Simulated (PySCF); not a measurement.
Results of a calculation; reference values are marked as such.
## GeHO2F2

GeHO2F2 is a small molecule (built as: Ge site whose three back bonds go to OH, F, F; end group O), neutral, doublet. The structure, one conformer, was relaxed in the gas phase by PBE0-D3(BJ)/def2-SVP. No frequency run checks that it is a minimum.

SMILES: [O][Ge]([OH])([F])[F]

Coordinates in Å:
```
Ge1    -0.360   -0.069   -0.026
O2      1.309   -0.203   -0.484
F3     -1.228   -1.168   -1.000
F4     -1.036    1.479   -0.314
O5     -0.569   -0.369    1.716
H6      1.906    0.299    0.084
```

EPR values by unrestricted B3LYP, IGLO-III on F O, def2-TZVP-core on Ge, pcH-1 on H (-core: s and p functions uncontracted, three tight s functions added).

Question: Predict g and the largest hyperfine couplings. Where does the spin sit?

Answer: g = 2.0029, 2.0068, 2.0593. The spin sits on O5 (100 %, bonded to 1 Ge) by Mulliken populations.
```
atom  isotope  isotropic (MHz)  dipolar, principal values (MHz)
  O5      17O            -41.6             -271.8, 134.7, 137.1
  F4      19F              0.3               -25.7, -23.9, 49.6
 Ge1     73Ge             24.9                  -0.7, -0.1, 0.7
  F3      19F            -12.1                  -11.7, 2.1, 9.7
  O2      17O              0.4                  -10.8, 5.2, 5.7
  H6       1H             -2.0                  -4.6, -0.6, 5.2
```

Question: How do the isotropic couplings move with BHandHLYP?

Answer: O5 -41.6 to -64.6 MHz, F4 0.3 to 6.0 MHz, Ge1 24.9 to 26.2 MHz, F3 -12.1 to -13.1 MHz.

Hyperfine couplings lack scalar relativity, which matters from Cu on.

Time and hardware: of two timed runs behind this (inputs of 6 atoms), the shorter needed 93 s of wall time and the longer 99 s, on one thread of Arm Neoverse V2. The hosts were shared with other jobs.
